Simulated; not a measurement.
Reactions of BH$_{6}$NOSSi, SMILES `NB(S)O[SiH3]`.

Computed with an electronic-structure code on PBE0-D4/def2-TZVP structures; ΔE is electronic, products minus reactants. CBS: MP2 limit from def2 TZ/QZ plus the TZ coupled-cluster correction, frozen cores. This one scheme is used for every species, atoms too. DFT in def2-TZVPP. No spin–orbit coupling; open shells (•) take unrestricted orbitals. Spin–orbit coupling would lower the free atoms: a little for B, O, S, Si. Elements past krypton have def2 core potentials. Bonds to Br, Sn are less sure, by a few kJ/mol each and by 10 to 20 or more in all where they break to atoms, as the def2 sets lack core-valence functions. Scalar relativity is left out up to krypton. Each species was taken in one conformer, which may not be the lowest.

| reaction | CCSD/CBS(def2) (kJ/mol) | ωB97X-V (kJ/mol) | HF/CBS(def2) (kJ/mol) |
| --- | --- | --- | --- |
| `NB(S)O[SiH3]` + H₂S → `[SiH3]OB(S)S` + NH₃ | 39 | 38 | 52 |
| `NB(S)O[SiH3]` + `C[S][Sn][F]` → `FB(S)O[SiH3]` + `C[S][Sn][NH2]` | 32 | 35 | 30 |
| `NB(S)O[SiH3]` + HBr → `NB(S)Br` + `O[SiH3]` | 36 | 37 | 51 |
| `NB(S)O[SiH3]` + H₂ → `NBO[SiH3]` + H₂S | 27 | 30 | 7 |
| `NB(S)O[SiH3]` + CH₃OH → `COB(S)O[SiH3]` + NH₃ | -28 | -29 | -28 |
| `NB(S)O[SiH3]` + `O[SiH3]` → `NB(O[SiH3])O[SiH3]` + H₂S | -64 | -62 | -79 |
| `NB(S)O[SiH3]` + `[F][Al]([SH])[Cl]` → `NB(Cl)O[SiH3]` + `[F][Al]([SH])[SH]` | 22 | 20 | 22 |
| `NB(S)O[SiH3]` + H₂ → `[SiH3]OBS` + NH₃ | 77 | 81 | 69 |
| `NB(S)O[SiH3]` + HCl → `[SiH3]OB(S)Cl` + NH₃ | 18 | 17 | 24 |
| `NB(S)O[SiH3]` → B• + 6 H• + N• + O• + S• + Si• | 3963 | 4043 | 2946 |

**Question.** Give the CCSD(T)/CBS values in the same order. (Best estimate.)

**Answer.** The calculation gave: 35, 31, 34, 33, -30, -61, 21, 80, 16, 4019 kJ/mol.

Largest T1 diagnostic: 0.016, for `C[S][Sn][F]`.

Wall times of runs on species here (2 to 14 atoms): PBE0-D4/def2-TZVPP single point (21 runs), 0.05 to 7.5 s each on 2 to 4 threads, plus one NVIDIA H100 GPU for 2 of the runs; PBE0-D4/def2-TZVP vibrational analysis (17 runs), 0.15 s to 3 min each on 2 to 4 threads, plus one NVIDIA H100 GPU for one of the runs. They ran on various AMD EPYC and Arm Neoverse processors (where recorded). Some hosts and some GPUs were shared, so the times are rough. The program was a development build.
